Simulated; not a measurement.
All-electron atom: neutral seaborgium in [Rn] 5f14 6d4 7s2 (the NIST ground configuration). Method: Dirac Kohn-Sham, XLYP, spin-unpolarised, spherical densities, finite nucleus; open shells fill j = l - 1/2 first; Fermi nuclear charge, rms radius 5.97 fm (estimated from 0.836 A^(1/3) + 0.57 fm); computed with a radial shooting solver on a logarithmic mesh with Libxc functionals.

Normalised radial functions P(r) = r R(r) (large component), r in bohr:

```
   r/bohr * 6p1/2, o 6d3/2 (the largest magnitude, 1.1, reaches the edge; | marks zero, & curves that meet)
0.0006515                             &
0.0007585                             o*
0.0008901                             o*
 0.001045                             o*
 0.001226                             o*
 0.001427                             o*
 0.001675                             o*
 0.001965                             o*
 0.002306                             o*
 0.002685                             o *
  0.00315                             o *
 0.003697                             o *
 0.004339                             o *
 0.005051                             o  *
 0.005927                             o  *
 0.006956                             o  *
 0.008162                             o   *
 0.009502                             o   *
  0.01115                             o    *
  0.01309                             o    *
  0.01536                             o    *
  0.01802                             |o    *
  0.02098                             |o   *
  0.02462                             |o   *
  0.02889                             | o *
   0.0339                             | &
  0.03947                             *  o
  0.04632                           * |  o
  0.05436                        *    |   o
  0.06379                      *      |   o
  0.07426                      *      |   o
  0.08714                      *      |  o
   0.1023                         *   | o
     0.12                             &
   0.1397                           o |   *
   0.1639                         o   |        *
   0.1924                        o    |         *
   0.2258                        o    |       *
   0.2628                         o   |  *
   0.3084                        *   o|
    0.362                 *           |  o
   0.4248              *              |     o
   0.4985                 *           |       o
   0.5803                          *  |      o
    0.681                             |   o   *
   0.7991                            o|                  *
   0.9378                       o     |                        *
    1.092                  o          |                          *
    1.281              o              |                       *
    1.503            o                |                  *
    1.764           o                 |            *
    2.054            o                |       *
     2.41              o              |   *
    2.829                 o           | *
    3.319                   o         |*
    3.864                      o      *
    4.535                        o    *
    5.322                          o  *
    6.245                           o *
     7.27                            o*
    8.532                            o*
    10.01                             &
```

6p1/2: eigenvalue -58.887 eV, 4 radial nodes at r = 0.0402, 0.121, 0.279, 0.609 bohr, <r> = 1.18 bohr, 90 % of the charge inside 1.70 bohr. 6d3/2: eigenvalue -3.891 eV, 3 radial nodes at r = 0.124, 0.323, 0.783 bohr, <r> = 2.30 bohr, 90 % of the charge inside 3.66 bohr.

Timing: the run behind this took 0.18 s on one thread (processor not recorded).
